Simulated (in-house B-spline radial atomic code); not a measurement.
Whole-atom quantities along the 41-electron series, configuration [Kr] 4d5. Computed with a radial B-spline atomic code at the basis-set limit: non-relativistic Hartree-Fock, average of the configuration, point nuclei.

For ions that NIST doesn't list, the configuration is carried over from the isoelectronic series.

This level leaves out relativity, spin-orbit splitting included, which matters for heavy ions.

```json
{"ion": "Lr62+", "Z": "103", "E/Z² (Eh)": "-2.8697", "Σ<r²> (bohr²)": "1.5208", "n(0)/Z³ (bohr⁻³)": "0.72489", "Lamb diamagnetic shielding (ppm)": "11394.4", "repulsion over attraction": "0.079072"}
{"ion": "Rf63+", "Z": "104", "E/Z² (Eh)": "-2.8745", "Σ<r²> (bohr²)": "1.4843", "n(0)/Z³ (bohr⁻³)": "0.72511", "Lamb diamagnetic shielding (ppm)": "11515.3", "repulsion over attraction": "0.078378"}
{"ion": "Db64+", "Z": "105", "E/Z² (Eh)": "-2.8791", "Σ<r²> (bohr²)": "1.4491", "n(0)/Z³ (bohr⁻³)": "0.72532", "Lamb diamagnetic shielding (ppm)": "11636.3", "repulsion over attraction": "0.077695"}
{"ion": "Sg65+", "Z": "106", "E/Z² (Eh)": "-2.8837", "Σ<r²> (bohr²)": "1.4151", "n(0)/Z³ (bohr⁻³)": "0.72553", "Lamb diamagnetic shielding (ppm)": "11757.2", "repulsion over attraction": "0.077024"}
{"ion": "Bh66+", "Z": "107", "E/Z² (Eh)": "-2.8882", "Σ<r²> (bohr²)": "1.3824", "n(0)/Z³ (bohr⁻³)": "0.72574", "Lamb diamagnetic shielding (ppm)": "11878.2", "repulsion over attraction": "0.076364"}
{"ion": "Hs67+", "Z": "108", "E/Z² (Eh)": "?", "Σ<r²> (bohr²)": "?", "n(0)/Z³ (bohr⁻³)": "?", "Lamb diamagnetic shielding (ppm)": "?", "repulsion over attraction": "?"}
{"ion": "Mt68+", "Z": "109", "E/Z² (Eh)": "?", "Σ<r²> (bohr²)": "?", "n(0)/Z³ (bohr⁻³)": "?", "Lamb diamagnetic shielding (ppm)": "?", "repulsion over attraction": "?"}
{"ion": "Ds69+", "Z": "110", "E/Z² (Eh)": "-2.9013", "Σ<r²> (bohr²)": "1.2907", "n(0)/Z³ (bohr⁻³)": "0.72633", "Lamb diamagnetic shielding (ppm)": "12241.1", "repulsion over attraction": "0.07445"}
{"ion": "Rg70+", "Z": "111", "E/Z² (Eh)": "?", "Σ<r²> (bohr²)": "?", "n(0)/Z³ (bohr⁻³)": "?", "Lamb diamagnetic shielding (ppm)": "?", "repulsion over attraction": "?"}
{"ion": "Cn71+", "Z": "112", "E/Z² (Eh)": "-2.9096", "Σ<r²> (bohr²)": "1.2346", "n(0)/Z³ (bohr⁻³)": "0.72671", "Lamb diamagnetic shielding (ppm)": "12483", "repulsion over attraction": "0.073225"}
{"ion": "Fl73+", "Z": "114", "E/Z² (Eh)": "-2.9177", "Σ<r²> (bohr²)": "1.1821", "n(0)/Z³ (bohr⁻³)": "0.72708", "Lamb diamagnetic shielding (ppm)": "12724.9", "repulsion over attraction": "0.072038"}
{"ion": "Mc74+", "Z": "115", "E/Z² (Eh)": "-2.9216", "Σ<r²> (bohr²)": "1.1571", "n(0)/Z³ (bohr⁻³)": "0.72726", "Lamb diamagnetic shielding (ppm)": "12845.8", "repulsion over attraction": "0.071459"}
{"ion": "Lv75+", "Z": "116", "E/Z² (Eh)": "-2.9255", "Σ<r²> (bohr²)": "1.1329", "n(0)/Z³ (bohr⁻³)": "0.72744", "Lamb diamagnetic shielding (ppm)": "12966.7", "repulsion over attraction": "0.070889"}
{"ion": "Ts76+", "Z": "117", "E/Z² (Eh)": "-2.9293", "Σ<r²> (bohr²)": "1.1095", "n(0)/Z³ (bohr⁻³)": "0.72761", "Lamb diamagnetic shielding (ppm)": "13087.7", "repulsion over attraction": "0.070328"}
{"ion": "Og77+", "Z": "118", "E/Z² (Eh)": "-2.9331", "Σ<r²> (bohr²)": "1.0867", "n(0)/Z³ (bohr⁻³)": "0.72779", "Lamb diamagnetic shielding (ppm)": "13208.6", "repulsion over attraction": "0.069775"}
```

(1) Fill in the row of Hs67+.

(2) Fill in the row of Mt68+.

(3) Fill in the row of Rg70+.

(4) With what power of Z does the column «Σ<r²> (bohr²)» change over this range?

## Answers

(1) E/Z² (Eh): -2.8926; Σ<r²> (bohr²): 1.3508; n(0)/Z³ (bohr⁻³): 0.72594; Lamb diamagnetic shielding (ppm): 11999.1; repulsion over attraction: 0.075716.

(2) E/Z² (Eh): -2.897; Σ<r²> (bohr²): 1.3202; n(0)/Z³ (bohr⁻³): 0.72614; Lamb diamagnetic shielding (ppm): 12120.1; repulsion over attraction: 0.075077.

(3) E/Z² (Eh): -2.9055; Σ<r²> (bohr²): 1.2622; n(0)/Z³ (bohr⁻³): 0.72652; Lamb diamagnetic shielding (ppm): 12362; repulsion over attraction: 0.073832.

(4) A fit of the logarithm of its size against log Z from Z = 103 to 118 has slope -2.47. Unscreened non-relativistic hydrogenic orbitals would give -2.

Time and hardware: 15 timed runs behind this took 0.04 to 0.15 s of wall time each (median 0.07 s), on one thread (processor not recorded).
